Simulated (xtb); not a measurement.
BrZn, doublet, geometry from GFN2-xTB (such geometries of metal compounds can be far from the true shape) (the spin is typed, not shown lowest).

xtb was given this input:
```
$ xtb mol.xyz --gfn 1 --uhf 1 --json

# file mol.xyz
2

Zn    -0.00000000    -0.00000000    -1.31529867
Br     0.00000000     0.00000000     1.12739886
```

### Question
What does this run give for the partial charges in atom order, total energy, dipole moment?

### Answer

* **partial charges in atom order**: Zn1 0.14, Br2 -0.14
* **total energy**: -4.6950 Eh
* **dipole moment**: 2.68 D
